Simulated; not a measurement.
Results of a calculation; reference values are marked as such.
Pu+, 93 electrons, occupied as [Rn] 5f6 7s1.

Code: a radial shooting solver on a logarithmic mesh with Libxc functionals. Model: scalar-relativistic Kohn-Sham, r2SCAN, spin-polarised, spherical densities, finite nucleus; open shells are filled with parallel spins first (spin-orbit coupling, left out, can overturn this in heavy ions); meta-GGA in the generalised Kohn-Sham scheme; Fermi nuclear charge, rms radius 5.8948 fm.

Energy parts (Ry):
| part | energy |
|---|---|
| total | -59105.2814 |
| kinetic | 70050.2999 |
| electron-nucleus | -150083.1858 |
| Hartree | 21909.7978 |
| exchange-correlation | -982.1933 |

Orbitals (lengths in bohr, moments of r in powers of bohr; <r^-3> diverges for s and p1/2):
orbital,occ.,eigenvalue (Ry),<r^-3>
1s up,1,-8990.042,-
1s down,1,-8990.042,-
2s up,1,-1697.880,-
2s down,1,-1697.881,-
2p up,3,-1400.607,52100
2p down,3,-1400.607,52100
3s up,1,-433.0354,-
3s down,1,-432.9749,-
3p up,3,-350.6520,12770
3p down,3,-350.5889,12770
3d up,5,-281.1409,1387
3d down,5,-281.0932,1387
4s up,1,-112.5751,-
4s down,1,-112.5456,-
4p up,3,-85.58648,3397
4p down,3,-85.56699,3394
4d up,5,-59.04155,338.3
4d down,5,-59.01772,338.0
4f up,7,-31.26291,76.12
4f down,7,-31.21234,76.09
5s up,1,-25.56770,-
5s down,1,-25.39258,-
5p up,3,-17.20407,806.3
5p down,3,-16.95432,818.8
5d up,5,-8.48295,66.23
5d down,5,-8.16396,67.47
5f up,6,-0.67714,6.594
5f down,0,-0.35282,6.275
6s up,1,-4.22449,-
6s down,1,-3.93785,-
6p up,3,-2.21838,127.7
6p down,3,-2.01202,118.8
7s up,1,-0.69222,-

The highest occupied level is 5f up at -9.213 eV. Spin moment in Bohr magnetons: 7. For comparison, the ionisation energy in NIST's Atomic Spectra Database is 11.5 eV (semi-empirical). In exact Kohn-Sham theory the highest level is minus the ionisation energy, but local and semilocal functionals leave it too shallow, through self-interaction and a potential that decays too fast; potentials with the right tail come closer.

Run time: the run behind this took 0.25 s on one thread (processor not recorded).
